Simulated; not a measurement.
All-electron atom: Ar3+ in [Ne] 3s2 3p2.5 4f0.5 (fractional occupations, a model configuration). Method: scalar-relativistic Kohn-Sham, exchange-only B88, spin-unpolarised, spherical densities, point nucleus; computed with a radial shooting solver on a logarithmic mesh with Libxc functionals.

Normalised radial functions P(r) = r R(r), r in bohr:

r              3s
0.007247   0.1009
0.009513   0.1267
0.01259    0.1577
0.01652    0.1914
0.02169    0.2262
0.02846    0.2578
0.03736    0.2787
0.04904    0.2780
0.06437    0.2416
0.08449    0.1558
0.1109     0.0135
0.1456    -0.1751
0.1911    -0.3707
0.2528    -0.5031
0.3318    -0.4751
0.4356    -0.2346
0.5717     0.1885
0.7504     0.6520
0.985      0.9540
1.293      0.9490
1.697      0.6754
2.228      0.3368
2.924      0.1109
3.869      0.0206
5.078      0.0021
6.665      0.0001
8.748      0.0000
11.48      0.0000
15.07      0.0000

3s: eigenvalue -69.026 eV, 2 radial nodes at r = 0.113, 0.511 bohr, <r> = 1.27 bohr, 90 % of the charge inside 1.89 bohr.

The run behind this needed 0.07 s on one thread (processor not recorded).
